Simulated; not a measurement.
**One elementary step**

Start structure (CH$_{6}$FGe, doublet), relaxed at PBE0-D4/def2-TZVP:

F1  (-1.692, 0.448, 0.619)
Ge2  (-0.727, 1.363, -0.511)
C3  (0.977, -1.638, 0.558)
H4  (0.565, 1.739, 0.222)
H5  (-1.574, 2.592, -0.869)
H6  (-0.486, 0.450, -1.718)
H7  (1.859, -1.285, 1.073)
H8  (1.082, -2.221, -0.345)
H9  (-0.004, -1.448, 0.971)
(Å)

The step: GeH₃F ([F][GeH3]) + CH₃ → CH₃F ([CH3][F]) + GeH₃; bonds formed: F1–C3; bonds broken: F1–Ge2. Program: an electronic-structure code. Basis: def2-TZVPP and def2-QZVPP. Cores are frozen in the correlated methods; orbitals are unrestricted. Filled d shells of the heavier atoms are correlated. The def2 sets are not built for correlating such inner shells, so the correlated values are less sure here. Extrapolation: Hartree–Fock as exp(−7.88 √X), correlation as X^−2.97. Energies below are by CCSD(T) at an estimated basis limit (MP2 extrapolated from triple and quadruple zeta, plus CCSD(T) − MP2 in triple zeta).

Q: What are the electronic barrier and the energy of the step, from the start structure to the end structure? (An estimate is asked for; the value comes from the calculation.)

A: The calculation gives: Barrier 1.889 eV; step energy 0.728 eV (uphill); reverse barrier, their difference, 1.161 eV. Barrier and step energy count from the start structure, the reverse barrier from the end structure.

The saddle point: One imaginary mode of 787i cm⁻¹.
```csv
pair,start (Å),saddle (Å),end (Å)
F1–C3,3.39,1.70,1.38
F1–Ge2,1.75,2.09,3.70
```

Zero-point energy (harmonic, PBE0-D4): ZPE is 1.538 eV at the start and 1.561 eV at the saddle, so the barrier goes from 1.889 to 1.911 eV.

T1 diagnostic: at most 0.017. ⟨S²⟩ of the unrestricted Hartree–Fock references: 0.75 to 0.82 (a pure state has 0.75). The unrestricted reference is spin-contaminated, which hurts MP2 most. The end structure is not quite a true minimum (one mode of 72i cm⁻¹).

Radical steps of this kind take place in plasma deposition and etching.

Labels in which every atom is bracketed show which atoms are joined, not bond orders.

For scale, one of the runs: CCSD(T)/def2-TZVPP, 194 basis functions, launched by `dft run in.yaml --threads 8 --pin off --events-out ev --progress --plain --max-ram 19148MiB`. The run took 2.3 min on 8 CPU threads of an Arm Neoverse V1 (shared host), with 6.2 GiB of host memory at its peak.
